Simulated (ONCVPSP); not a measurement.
**Ac ONCV: all-electron and pseudo phase curves**

Ac, optimised norm-conserving Vanderbilt (ONCV), made with ONCVPSP 4.0.1 (PBE, scalar-relativistic). Core [Xe] 4f14 5d10 6s2, reference 6p6 6d1 7s1 (charge +1). Waves: 7s: rc 3.55 bohr, ncon 4, nbas 9, qcut 1.4 1/bohr, 1 projector; 6p: rc 3.05 bohr, ncon 4, nbas 7, qcut 5.1 1/bohr, 1 projector; 6d: rc 3.20 bohr, ncon 3, nbas 7, qcut 3.1 1/bohr, 3 projectors, debl 1 Ha; f scattering state at 0.03 Ha: rc 3.70 bohr, ncon 4, nbas 9, qcut 2.9 1/bohr, 2 projectors, debl 3 Ha. Local part: polynomial inside 2.35 bohr (lpopt 5, dvloc0 0 Ha). Core correction: none.

In the f channel the program set the typed energies aside and used -0.206, 2.794 Ha.

The phase is arctan(r·R′/R) of the radial function R(r), unwrapped; energies in Ha, scanned from -2 to 5 Ha. A pole is an energy at which the radial function vanishes at the test radius. The pseudo phase is shifted by a multiple of π to meet the all-electron one at the reference energy, and phase errors are pseudo minus all-electron; the curves can meet again beyond the range given. Levels narrower than the energy grid can be missing from the lists of poles.

```
channel  radius (bohr)  reference energy (Ha)  poles, all-electron      poles, pseudo  unbroken range about the reference energy with phases within 0.05 rad  phase error 1 Ha above the reference energy (rad)
      s           3.60                  -0.32    -1.69, 0.44, 3.17   0.20, 1.10, 3.71                                                            -1.6 to 0.1                                             -2.919
      p           3.10                  -0.95          -0.80, 1.96  -0.80, 1.20, 3.55                                                             below -0.2                                             -0.217
      d           3.25                  -0.27           0.17, 2.80         0.17, 2.79                                                              below 4.0                                             +0.000
      f           3.75                  -0.21    -0.16, 1.07, 3.15  -0.14, 3.00, 4.03                                                           -0.2 to -0.2                                             +2.363
```

Note: ghosts flagged at negative energy: s at -57.7 eV; GHOST(+) flagged for f at 83.6 eV. A true bound ghost makes a file unfit for plane-wave use.

Phases in the f channel:

```tsv
E (Ha)	all-electron	pseudo
-1.98	1.414	1.425
-1.80	1.405	1.418
-1.62	1.394	1.409
-1.44	1.381	1.400
-1.26	1.364	1.389
-1.08	1.343	1.374
-0.90	1.313	1.356
-0.72	1.269	1.329
-0.54	1.189	1.283
-0.36	0.946	1.137
-0.18	-1.466	-1.443
0.00	-1.994	-1.743
0.18	-2.641	-1.825
0.36	-3.912	-1.899
0.54	-4.389	-1.995
0.72	-4.559	-2.146
0.90	-4.651	-2.427
1.08	-4.717	-2.982
1.26	-4.778	-3.679
1.44	-4.853	-4.100
1.62	-4.984	-4.309
1.80	-5.399	-4.426
1.98	-6.991	-4.499
2.16	-7.533	-4.550
2.34	-7.676	-4.588
2.52	-7.744	-4.619
2.70	-7.786	-4.646
2.88	-7.817	-4.678
3.06	-7.843	-4.758
3.24	-7.866	-7.722
3.42	-7.890	-7.797
3.60	-7.918	-7.821
3.78	-7.953	-7.837
3.96	-8.008	-7.850
4.14	-8.117	-7.862
4.32	-8.479	-7.873
4.50	-10.100	-7.885
4.68	-10.676	-7.897
4.86	-10.814	-7.910
```

Cost: the ONCVPSP run behind this needed 4.5 s (wall time) on one thread (processor not recorded).
